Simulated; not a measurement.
Values are calculated unless marked as measured or tabulated.
The platinum ion Pt3+, configuration [Xe] 4f14 5d7 (the NIST ground configuration). Code: a radial shooting solver on a logarithmic mesh with Libxc functionals. Model: scalar-relativistic Kohn-Sham, SCAN, spin-polarised, spherical densities, finite nucleus; open shells are filled with parallel spins first (spin-orbit coupling, left out, can overturn this in heavy ions); meta-GGA in the generalised Kohn-Sham scheme; Fermi nuclear charge, rms radius 5.427 fm.

Normalised radial functions P(r) = r R(r), r in bohr:

r	4f up	5d up	5d down
0.001815	0.0000	0.0000	0.0000
0.002441	0.0000	0.0001	0.0001
0.003281	0.0000	0.0002	0.0002
0.004412	0.0000	0.0004	0.0004
0.005931	0.0000	0.0009	0.0009
0.007975	0.0001	0.0020	0.0020
0.01081	0.0002	0.0045	0.0045
0.01453	0.0005	0.0095	0.0095
0.01954	0.0014	0.0197	0.0196
0.02627	0.0040	0.0393	0.0390
0.03531	0.0108	0.0740	0.0735
0.04748	0.0281	0.1291	0.1283
0.06383	0.0688	0.2029	0.2017
0.08582	0.1563	0.2743	0.2726
0.1154	0.3224	0.2917	0.2899
0.1564	0.5993	0.1830	0.1817
0.2102	0.9503	-0.0670	-0.0668
0.2827	1.2787	-0.3474	-0.3455
0.38	1.4271	-0.4338	-0.4305
0.5109	1.2986	-0.1776	-0.1746
0.6869	0.9579	0.3202	0.3216
0.9236	0.5629	0.7637	0.7585
1.242	0.2577	0.9179	0.9073
1.669	0.0874	0.7628	0.7622
2.263	0.0191	0.4538	0.4615
3.042	0.0025	0.1879	0.2008
4.09	0.0002	0.0484	0.0558
5.499	0.0000	0.0067	0.0086
7.393	0.0000	0.0004	0.0006

4f up: eigenvalue -106.57 eV, 0 radial nodes, <r> = 0.516 bohr, 90 % of the charge inside 0.833 bohr. 5d up: eigenvalue -40.134 eV, 2 radial nodes at r = 0.196, 0.573 bohr, <r> = 1.47 bohr, 90 % of the charge inside 2.22 bohr. 5d down: eigenvalue -37.314 eV, 2 radial nodes at r = 0.196, 0.572 bohr, <r> = 1.49 bohr, 90 % of the charge inside 2.26 bohr.

Empty levels of this run are not shown, since the potential may be unsettled where no density lies.

Run time: the calculation behind this needed 0.26 s of wall time on one thread of Arm Neoverse V2. The host was shared, so the time is rough.
